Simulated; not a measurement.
A geometry optimisation was started from the structure below. F5OSi2 (intended: SMILES F[Si](F)O[Si](F)(F)F), reference geometry (rough xTB geometry).

```xyz
8

F      2.2421    -1.0947     0.6078
Si     1.7365    -0.2934    -0.6758
F      2.3014     1.1692    -0.3870
O      0.1277    -0.2614    -0.6596
Si    -1.2378     0.0482     0.0975
F     -1.0854     1.0694     1.2828
F     -1.8358    -1.2846     0.6808
F     -2.2486     0.6473    -0.9464
```
Charge 0, spin multiplicity 2.

Task: Does this structure survive relaxation with PBE0/def2-TZVP, unrestricted, and what comes out?

Result: After 35 energy evaluations the energy has fallen by 7.01 kJ/mol and the intended bonds are there. The end point (C1): very flat minimum (lowest mode 5 cm⁻¹; its symmetry is not resolved).

Final geometry:
```xyz
8

F      2.5149    -0.7043     0.8542
Si     1.7081    -0.4412    -0.4826
F      2.4674     0.6952    -1.2801
O      0.2430     0.1301    -0.0885
Si    -1.3313     0.0890     0.1809
F     -1.6532     0.7103     1.5804
F     -1.8594    -1.3870     0.1529
F     -2.0893     0.9079    -0.9171
```

At the end point <S²> = 0.75. Bonds are judged by distance (1.2 times the sum of covalent radii, 1.32 for bridging hydrogen, 1.5 where pieces are held stiffly; atoms across a flat four-ring of two O, N, S or halogen bridges, and doubly bridged s-block atoms, are not joined).
